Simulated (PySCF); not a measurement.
Input for PySCF:
```python
from pyscf import gto, scf, dft

mol = gto.M(
    atom='''
C     1.11923740   -0.03272439   -0.00697492
N     0.42204774    1.12248960    0.01417623
C    -0.82487582    0.72748791    0.01555713
N    -0.87641108   -0.61852814   -0.00407798
N     0.36888823   -1.10715438   -0.01853564
H     2.18839575   -0.06992044   -0.01372567
H    -1.68578985    1.36316596    0.02996358
H    -1.67044963   -1.23947616   -0.00866946
''',
    basis='sto-3g',
    verbose=4,
)

mf = dft.RKS(mol)
mf.xc = 'lda,vwn'
mf.kernel()
```

**Question.** What does this run give for the number of basis functions, nuclear repulsion energy, HOMO-LUMO gap, HOMO energy, Mulliken (on the basis functions themselves) charges in atom order?

**Answer.** 
```yaml
number_of_basis_functions: 28
nuclear_repulsion_energy: 166.7717 Eh
HOMO-LUMO gap: 4.94 eV
HOMO energy: -3.30 eV
Mulliken (on the basis functions themselves) charges in atom order: C1 0.01, N2 -0.24, C3 0.04, N4 -0.19, N5 -0.16, H6 0.13, H7 0.13, H8 0.28
```
